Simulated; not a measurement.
All-electron atom: the actinium ion Ac2+ in [Rn] 7s1 (the NIST ground configuration). Method: Dirac Kohn-Sham, PBE, spin-unpolarised, spherical densities, finite nucleus; Fermi nuclear charge, rms radius 5.6697 fm; computed with a radial shooting solver on a logarithmic mesh with Libxc functionals.

Unscreened Slater integrals over Kohn-Sham orbitals (eV). Large and small components are both included.

integral,value
"F0(7s1/2,7s1/2)",6.5924
"F0(7s1/2,6p3/2)",7.8913
"G1(7s1/2,6p3/2)",0.99872
"F0(7s1/2,6p1/2)",8.0275
"G1(7s1/2,6p1/2)",0.66152
"F0(7s1/2,6s1/2)",8.1468
"G0(7s1/2,6s1/2)",0.39909
"F0(6p3/2,6p3/2)",12.198
"F2(6p3/2,6p3/2)",6.6917
"F0(6p3/2,6p1/2)",12.852
"G2(6p3/2,6p1/2)",6.7274
"F0(6p3/2,6s1/2)",13.415
"G1(6p3/2,6s1/2)",8.0521
"F0(6p1/2,6p1/2)",13.679
"F0(6p1/2,6s1/2)",14.410
"G1(6p1/2,6s1/2)",9.8674
"F0(6s1/2,6s1/2)",15.316

Time and hardware: the run behind this needed 0.24 s of wall time on one thread (processor not recorded).
